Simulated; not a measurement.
Consider the formal exchange of groups at the Si–Si bond: `CS[SiH2][SiH2]S` + `C[SeH]` → `S[SiH2]C[SeH]` + `CS[SiH3]`.

Computed with an electronic-structure code on PBE0-D4/def2-TZVP structures; ΔE is electronic, products minus reactants. CCSD(T)/CBS is the MP2 limit (def2-TZVPP, def2-QZVPP) plus CCSD(T) − MP2 in def2-TZVPP, frozen cores. Functionals use def2-TZVPP. For Se outer-core shells are correlated without core-valence functions, which leaves a few kJ/mol of doubt a bond. Scalar relativity is left out up to krypton. One conformer a species, not always the lowest.

`CS[SiH2][SiH2]S`:

Cartesian coordinates in Å:
```
C -1.879 -0.726 -0.357
S -0.788 -0.175 -1.700
Si 0.360 1.290 -0.649
Si 1.447 0.225 1.137
S 2.006 -1.713 0.422
H -1.311 -1.198 0.445
H -2.463 0.105 0.038
H -2.558 -1.461 -0.787
H -0.512 2.400 -0.171
H 1.333 1.809 -1.643
H 0.548 0.132 2.321
H 2.670 0.954 1.566
H 1.147 -1.644 -0.620
```

`C[SeH]`:

Z-matrix (Å, degrees):
```
C
Se 1 1.949
H 1 1.088 2 110.6
H 1 1.087 2 110.6 3 -123.3
H 1 1.089 2 106.0 3 118.4
H 2 1.468 1 95.4 3 61.7
```

`S[SiH2]C[SeH]`:

```xyz
10

S    -2.108    0.786   -1.467
Si   -0.848   -0.518   -0.332
C     0.758    0.312    0.158
Se    1.674   -0.850    1.444
H    -2.369    1.610   -0.438
H    -0.574   -1.662   -1.232
H    -1.546   -0.983    0.895
H     0.596    1.295    0.601
H     1.385    0.421   -0.727
H     3.032   -0.411    1.099
```

`CS[SiH3]`:

Z-matrix (Å, degrees):
```
C
S 1 1.816
H 1 1.090 2 106.8
H 1 1.090 2 111.1 3 118.6
H 1 1.090 2 111.1 3 -118.6
Si 2 2.124 1 99.1 3 -180.0
H 6 1.483 2 106.4 1 179.9
H 6 1.488 2 111.1 1 60.0
H 6 1.488 2 111.1 1 -60.2
```

```
         level  ΔE (eV)
        PBE-D4     0.26
MP2/def2-QZVPP     0.03
```

Problem. What does CCSD(T)/CBS give? (An estimate is asked.)

Solution. The calculation gave: +0.07 eV. The listed levels differ from it by 0.19, -0.04 eV.

Largest T1 diagnostic among the species: 0.012.

From PBE to PBE0 (25 % exact exchange), in def2-TZVPP and without D4, ΔE moves by −0.04 eV. The D4 term adds +0.09 eV with B3LYP and +0.05 eV with PBE0; it sums over pairs of atoms, weighted by their polarisabilities, and B3LYP, whose exchange is more repulsive, gets the larger term. In def2-TZVPP, CCSD(T) changes the Hartree–Fock value by +0.17 eV (the triples alone add +0.03 eV) and MP2 changes it by +0.13 eV.

B3LYP here is the variant with VWN-RPA as its local correlation; programs differ in this.

CCSD(T)/CBS has its own doubt, a few kJ/mol and more with outer-core shells, so smaller differences from it don't rank the levels.

Wall-clock times of runs on species here (6 to 13 atoms): PBE-D4/def2-TZVPP single point (4 runs), 1.1 to 7 s each; PBE0-D4/def2-TZVPP single point (4 runs), 1.2 to 10 s each; MP2/def2-QZVPP single point (4 runs), 6.5 to 88 s each; PBE0-D4/def2-TZVP relaxation (4 runs), 6.5 s to 2.5 min each; PBE0-D4/def2-TZVP vibrational analysis (2 runs), 39 to 43 s each; CCSD(T)/def2-TZVPP single point (4 runs), 16 s to 15 min each. They ran on 2 to 4 threads of various Arm Neoverse and Intel Xeon processors (where recorded). Some hosts were shared, and the program was a development build.
